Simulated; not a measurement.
C₂H₄CuNO⁻, that is Cu(NCMe)(OH) with one electron more. Charge -1, multiplicity 2. Geometry r2SCAN-D4/def2-SVP, that of the neutral singlet.

Cartesian coordinates in Å:
```
Cu -0.8740 -0.5379 -1.9191
N -0.1954 -0.0338 -0.3459
C 0.2529 0.2879 0.6828
C 0.8082 0.6862 1.9576
H 0.3150 1.6032 2.3158
H 1.8879 0.8827 1.8641
H 0.6588 -0.1071 2.7069
O -1.5890 -0.9639 -3.4737
H -1.2644 -1.8173 -3.7884
```

At PBE-D4/def2-TZVPD, r2SCAN-D4/def2-TZVPD, PBE0-D4/def2-TZVPD the highest occupied level of the charge -1 doublet lies above zero (up to 1.86 eV). By energy differences it is unbound by 0.33 eV (vertical, to the charge 0 singlet, at PBE-D4/def2-TZVPD) and held by the finite basis.

(1) Estimate the α-spin orbital energies around the gap (eV) with PBE-D4/def2-TZVPD, r2SCAN-D4/def2-TZVPD, PBE0-D4/def2-TZVPD.

## Answers

(1) 
| orbital | PBE-D4/def2-TZVPD | r2SCAN-D4/def2-TZVPD | PBE0-D4/def2-TZVPD |
| --- | --- | --- | --- |
| HOMO−5 | -2.33 | -2.47 | -4.37 |
| HOMO−4 | -2.33 | -2.47 | -4.37 |
| HOMO−3 | -2.20 | -2.31 | -3.94 |
| HOMO−2 | -1.77 | -1.83 | -3.07 |
| HOMO−1 | -1.45 | -1.61 | -3.00 |
| HOMO | 1.86 | 1.83 | 1.49 |
| LUMO | 2.10 | 2.28 | 2.89 |
| LUMO+1 | 2.18 | 2.34 | 3.02 |
| LUMO+2 | 2.40 | 2.72 | 3.04 |
| LUMO+3 | 3.25 | 3.42 | 3.70 |
| LUMO+4 | 3.30 | 3.51 | 3.87 |
| LUMO+5 | 3.37 | 3.54 | 3.94 |
| β HOMO | -1.44 | -1.60 | -2.99 |
| β LUMO | 2.18 | 2.39 | 2.82 |

Wall time of the runs with 9 atoms in the input: PBE-D4/def2-TZVPD single point, 6.5 s; PBE0-D4/def2-TZVPD single point, 8 s; r2SCAN-D4/def2-TZVPD single point, 12 s. They ran on 4 threads of Intel Xeon 6975P-C. The times give a sense of scale, and aren't a controlled comparison. The hosts were shared, so the times are rough. The program was a development build.
